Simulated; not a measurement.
Molecular dynamics of F2H4N2Si

input.yaml

```yaml
crystal:
  periodic: [false, false, false]
  atoms:
    - { symbol: Si, position_ang: [0.069936, 0.028036, -0.135549] }
    - { symbol: F, position_ang: [-0.029265, -0.136903, 1.48386] }
    - { symbol: "N", position_ang: [1.694235, 0.045883, -0.570382] }
    - { symbol: H, position_ang: [2.302446, -0.757948, -0.44968] }
    - { symbol: H, position_ang: [2.127884, 0.662752, -1.277004] }
    - { symbol: "N", position_ang: [-0.803653, 1.527202, -0.536902] }
    - { symbol: H, position_ang: [-1.638658, 1.530476, -1.150791] }
    - { symbol: H, position_ang: [-0.821103, 2.273068, 0.146311] }
    - { symbol: F, position_ang: [-0.801497, -1.211742, -0.776719] }
basis:
  gaussian: { orbitals: def2-SVP }
hamiltonian:
  xc: blyp
  dispersion: d4
md:
  timestep: 2.5
  n_steps: 40
  ensemble: nvt_langevin
  temperature: 500.0
  initial_velocities: maxwell_boltzmann
  seed: 416873
  friction: 0.05
```

Launched with:

```bash
$ dft run input.yaml --threads 2 --pin off --max-ram 3072MiB --backend cpu --events-out ev --progress --plain --runs-dir out
```

It goes on from the last frame of an earlier run, with new velocities.

Output, in part (step lines, the closing report, with atoms numbered from 0):

```
md step     0: t =     0.00 fs  T =   444.4 K  F+E_penalty+E_count = -16351.10503480 eV  E_kin = 0.517040 eV  (27 SCF iters)
[... lines left out ...]
Total energy: -16350.91955940 eV, -600.8852107564 hartree
Atom 0 at     0.032136    -0.125076    -0.204618 Å, force     0.565238     0.557451     1.189288 eV/Å
Atom 1 at     0.295698     0.128737     1.419507 Å, force     0.493072    -0.566781    -0.648374 eV/Å
Atom 2 at     1.597231    -0.094058    -0.967687 Å, force    -0.910138     0.196169     4.372797 eV/Å
Atom 3 at     2.454330    -0.093419    -0.375041 Å, force    -0.666895    -0.131482    -0.673173 eV/Å
Atom 4 at     1.715389    -0.179200    -1.914611 Å, force     0.612433    -0.276811    -3.207611 eV/Å
Atom 5 at    -1.065736     1.082694    -0.631789 Å, force     1.275702     0.501090    -0.688793 eV/Å
Atom 6 at    -2.019618     0.873528    -0.755858 Å, force    -1.699228    -0.290153    -0.170122 eV/Å
Atom 7 at    -0.880841     2.039476    -0.371139 Å, force    -0.008260     0.555467    -0.000780 eV/Å
Atom 8 at    -0.901504    -1.452022    -0.334584 Å, force     0.338076    -0.544948    -0.173231 eV/Å
Dipole moment:     0.223305     0.284441    -0.377311 e Å
```

The steps, from the saved trajectory:

```
time (fs)  T (K)  potential energy less start (eV)
      0.0    444                             0.000
      2.5    336                             0.103
      5.0    485                             0.081
      7.5    595                             0.084
     10.0    622                             0.169
     12.5    661                             0.164
     15.0    487                             0.270
     17.5    400                             0.361
     20.0    464                             0.446
     22.5    436                             0.468
     25.0    410                             0.523
     27.5    358                             0.446
     30.0    276                             0.482
     32.5    312                             0.352
     35.0    464                             0.293
     37.5    444                             0.254
     40.0    484                             0.223
     42.5    500                             0.361
     45.0    454                             0.423
     47.5    282                             0.368
     50.0    365                             0.482
     52.5    364                             0.359
     55.0    365                             0.286
     57.5    466                             0.534
     60.0    348                             0.332
     62.5    469                             0.292
     65.0    444                             0.322
     67.5    367                             0.173
     70.0    528                             0.227
     72.5    606                             0.135
     75.0    496                             0.167
     77.5    370                             0.358
     80.0    567                             0.174
     82.5    808                             0.257
     85.0    720                             0.204
     87.5    550                             0.294
     90.0    354                             0.447
     92.5    357                             0.257
     95.0    364                             0.249
     97.5    327                             0.163
    100.0    533                             0.186
```

All steps were run. A step of 2.5 fs is long for free X–H stretches (periods near 10 fs) and can bias their spread and the temperature. A run of 0.1 ps of so small a system gives no equilibrium averages.

The same pairs are bonded in the first frame and the last. Pairs count as bonded within 1.25 times the sum of covalent radii (0.12 Å more for H–H).

Last frame:

```xyz
9
Properties=species:S:1:pos:R:3
Si 0.032 -0.125 -0.205
F 0.296 0.129 1.419
N 1.597 -0.094 -0.968
H 2.454 -0.093 -0.375
H 1.715 -0.179 -1.915
N -1.066 1.083 -0.632
H -2.020 0.874 -0.756
H -0.881 2.039 -0.371
F -0.901 -1.452 -0.335
```

Run time: 63 s on 2 threads of Arm Neoverse V1, with other jobs on the host, peak memory 0.12 GiB.
